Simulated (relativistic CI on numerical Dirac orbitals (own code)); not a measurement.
Line list: Electric-dipole lines, Fr LXIX

These numbers are calculated, not measured: Dirac-Coulomb-Breit CI, separate exchange-only KLI orbitals for each configuration, a model potential for QED, unscaled Slater integrals (own radial code, finite nucleus).

CI space (outside the closed core [Ne]): 3s²3p⁶3d, 3s²3p⁵3d², 3s3p⁶3d², 3s²3p⁶4s, 3s²3p⁶4p, 3s²3p⁶4d, 3s²3p⁵3d4s, 3s²3p⁶4f, 3s²3p⁵3d4p, 3s²3p⁵3d4d, 3s²3p⁵3d4f, 3s3p⁶3d4s, 3p⁶3d²4p, 3s3p⁶3d4p, 3s²3p⁶5s, 3s3p⁶3d4d, 3s²3p⁶5p, 3s²3p⁶5d, 3s3p⁶3d4f, 3s²3p⁶5f, 3s²3p⁶5g, 3p⁶3d³, 3p⁵3d⁴, 3p⁵3d³4s, 3p⁶3d²4s, 3p⁵3d²4s², 3p⁶3d²4d, 3p⁵3d³4d, 3p⁵3d²4s4d. Double excitations out of closed p, d and f shells are left out; levels of such configurations are missing from the list, as are those of other unlisted configurations, and high levels can miss mixing partners. These lack a partner that the ground configuration has and come out too high: 3s²3p⁵3d4p, 3s²3p⁵3d4f.

| λ vac (Å) | Lower | Upper | A (s⁻¹) | E lower (Ry) | E upper (Ry) |
| --- | --- | --- | --- | --- | --- |
| 3.0485 | 3s²3p⁶3d ²D5/2 [2] | 3s²3p⁵3d4d ²F°7/2 [385] | 9.04e+13 | 12.098 | 311.024 |
| 3.0576 | 3s²3p⁶3d ²D5/2 [2] | 3s²3p⁵3d4d ²D°5/2 [379] | 1.14e+14 | 12.098 | 310.135 |
| 3.0611 | 3s²3p⁶3d ²D3/2 [1] | 3s²3p⁵3d4d ²P°1/2 [289] | 3.76e+14 | 0.000 | 297.695 |
| 3.0629 | 3s²3p⁶3d ²D3/2 [1] | 3s²3p⁵3d4d ²D°3/2 [287] | 3.11e+14 | 0.000 | 297.519 |
| 3.0631 | 3s²3p⁶3d ²D5/2 [2] | 3s²3p⁵3d4d ²F°7/2 [369] | 2.78e+14 | 12.098 | 309.598 |
| 3.0636 | 3s²3p⁶3d ²D3/2 [1] | 3s²3p⁵3d4d ²F°5/2 [286] | 3.37e+14 | 0.000 | 297.448 |
| 3.0639 | 3s²3p⁶3d ²D5/2 [2] | 3s²3p⁵3d4d ²P°3/2 [366] | 3.76e+14 | 12.098 | 309.523 |
| 3.0717 | 3s²3p⁶3d ²D5/2 [2] | 3s²3p⁵3d4d ²D°5/2 [353] | 2.19e+14 | 12.098 | 308.762 |
| 3.2138 | 3s²3p⁵3d² ⁴D°3/2 [3] | 3s²3p⁵3d4f ⁴F5/2 [332] | 2.88e+14 | 23.106 | 306.656 |
| 3.2142 | 3s²3p⁶3d ²D3/2 [1] | 3s²3p⁶4f ²F°5/2 [246] | 3.77e+14 | 0.000 | 283.511 |
| 3.2142 | 3s²3p⁵3d² ⁴F°5/2 [5] | 3s²3p⁵3d4f ²G7/2 [335] | 3.24e+14 | 23.751 | 307.260 |
| 3.2159 | 3s²3p⁵3d² ⁴F°5/2 [5] | 3s²3p⁵3d4f ⁴F7/2 [334] | 1.46e+14 | 23.751 | 307.117 |
| 3.2175 | 3s²3p⁵3d² ²G°7/2 [6] | 3s²3p⁵3d4f ²H9/2 [333] | 5.93e+14 | 23.892 | 307.110 |
| 3.2179 | 3s²3p⁵3d² ⁴D°1/2 [4] | 3s²3p⁵3d4f ⁴F3/2 [330] | 4.95e+14 | 23.449 | 306.637 |
| 3.2211 | 3s²3p⁵3d² ⁴F°5/2 [5] | 3s²3p⁵3d4f ⁴F5/2 [332] | 1.98e+14 | 23.751 | 306.656 |
| 3.2213 | 3s²3p⁵3d² ⁴D°3/2 [3] | 3s²3p⁵3d4f ⁴F3/2 [320] | 1.63e+14 | 23.106 | 305.993 |
| 3.2216 | 3s²3p⁵3d² ⁴D°3/2 [3] | 3s²3p⁵3d4f ²D5/2 [319] | 1.70e+14 | 23.106 | 305.966 |
| 3.2246 | 3s²3p⁵3d² ²G°7/2 [6] | 3s²3p⁵3d4f ²F7/2 [328] | 1.47e+14 | 23.892 | 306.491 |
| 3.2338 | 3s²3p⁵3d² ²P°3/2 [7] | 3s²3p⁵3d4f ²P3/2 [340] | 3.80e+14 | 26.134 | 307.928 |
| 3.2341 | 3s²3p⁵3d² ²P°3/2 [7] | 3s²3p⁵3d4f ²D5/2 [339] | 3.47e+14 | 26.134 | 307.905 |
| 3.3348 | 3s²3p⁶3d ²D5/2 [2] | 3s²3p⁶4f ²F°7/2 [248] | 3.96e+14 | 12.098 | 285.362 |
| 3.3389 | 3s²3p⁵3d² ⁴G°9/2 [9] | 3s²3p⁵3d4f ²H11/2 [338] | 3.17e+14 | 34.977 | 307.899 |
| 3.3425 | 3s²3p⁵3d² ⁴D°5/2 [8] | 3s²3p⁵3d4f ²G7/2 [335] | 1.29e+14 | 34.633 | 307.260 |
| 3.3427 | 3s²3p⁵3d² ⁴F°7/2 [10] | 3s²3p⁵3d4f ⁴F9/2 [341] | 2.95e+14 | 35.329 | 307.946 |
| 3.3429 | 3s²3p⁵3d² ⁴D°3/2 [11] | 3s²3p⁵3d4f ²F5/2 [348] | 2.62e+14 | 35.732 | 308.332 |
| 3.3443 | 3s²3p⁵3d² ⁴D°5/2 [8] | 3s²3p⁵3d4f ⁴F7/2 [334] | 2.10e+14 | 34.633 | 307.117 |
| 3.3452 | 3s²3p⁵3d² ²G°7/2 [14] | 3s²3p⁵3d4f ²G9/2 [351] | 1.96e+14 | 36.118 | 308.528 |
| 3.3452 | 3s²3p⁵3d² ⁴P°5/2 [12] | 3s²3p⁵3d4f ⁴D7/2 [347] | 2.65e+14 | 35.873 | 308.283 |
| 3.3473 | 3s²3p⁵3d² ²H°11/2 [13] | 3s²3p⁵3d4f ²I13/2 [344] | 2.96e+14 | 35.955 | 308.194 |
| 3.3515 | 3s²3p⁵3d² ⁴S°3/2 [19] | 3s²3p⁵3d4f ⁴P5/2 [368] | 2.27e+14 | 37.671 | 309.572 |
| 3.3522 | 3s²3p⁵3d² ²F°7/2 [16] | 3s²3p⁵3d4f ⁴G9/2 [357] | 2.69e+14 | 37.157 | 309.000 |
| 3.3538 | 3s²3p⁵3d² ²G°9/2 [18] | 3s²3p⁵3d4f ⁴H11/2 [362] | 2.82e+14 | 37.589 | 309.304 |
| 3.3539 | 3s²3p⁵3d² ⁴D°5/2 [17] | 3s²3p⁵3d4f ⁴D7/2 [358] | 1.76e+14 | 37.320 | 309.027 |
| 3.3799 | 3s²3p⁵3d² ²F°5/2 [21] | 3s²3p⁵3d4f ²G7/2 [367] | 1.94e+14 | 39.935 | 309.546 |
| 3.6144 | 3s²3p⁶3d ²D5/2 [2] | 3s²3p⁵3d4s ²F°7/2 [182] | 5.34e+13 | 12.098 | 264.218 |
| 10.920 | 3s²3p⁶3d ²D3/2 [1] | 3s²3p⁵3d² ²D°3/2 [34] | 2.09e+13 | 0.000 | 83.450 |
| 10.954 | 3s²3p⁶3d ²D5/2 [2] | 3s²3p⁵3d² ²P°3/2 [42] | 1.37e+13 | 12.098 | 95.292 |
| 11.033 | 3s²3p⁶3d ²D5/2 [2] | 3s²3p⁵3d² ²F°7/2 [41] | 1.21e+13 | 12.098 | 94.695 |
| 11.072 | 3s²3p⁶3d ²D5/2 [2] | 3s²3p⁵3d² ²D°5/2 [40] | 1.36e+13 | 12.098 | 94.402 |
| 11.750 | 3s²3p⁵3d² ²H°11/2 [13] | 3s3p⁶3d² ²G9/2 [54] | 1.14e+13 | 35.955 | 113.507 |
| 11.802 | 3s²3p⁵3d² ²G°7/2 [6] | 3s3p⁶3d² ⁴F5/2 [44] | 1.25e+13 | 23.892 | 101.105 |
| 11.829 | 3s²3p⁵3d² ⁴G°9/2 [9] | 3s3p⁶3d² ⁴F7/2 [51] | 1.11e+13 | 34.977 | 112.010 |
| 22.758 | 3s²3p⁶3d ²D5/2 [2] | 3s²3p⁵3d² ²D°5/2 [30] | 2.72e+12 | 12.098 | 52.140 |
| 22.819 | 3s²3p⁶3d ²D3/2 [1] | 3s²3p⁵3d² ²F°5/2 [21] | 2.39e+12 | 0.000 | 39.935 |
| 23.149 | 3s²3p⁶3d ²D3/2 [1] | 3s²3p⁵3d² ²D°3/2 [20] | 1.96e+12 | 0.000 | 39.365 |

Terms are leading LS components. Brackets give the number of a level in order of energy, since labels repeat. The list gives strong lines, with weight on those to low levels, without lines whose two gauges differ by over a factor of 2.5, among the lowest 400 of 2758 levels, so that lines to higher ones, which can be the strongest, are missing. Levels whose partners in the same complex of configurations lie outside the list can be far off, and so can their lines. Rates are taken at the computed energies, electric ones in the length gauge.

At this charge energies of transitions that change n are usually good to better than 1 %, and those within a shell (Δn = 0) to a few per cent.

LS names give the leading component of a level, which can be under half, so a name can repeat, a term be missing and a line seem to break the LS rules.

Time and hardware: the run behind this needed 3.5 s of wall time on one thread of Intel Xeon Platinum 8375C (Ice Lake). The host was shared with other jobs.
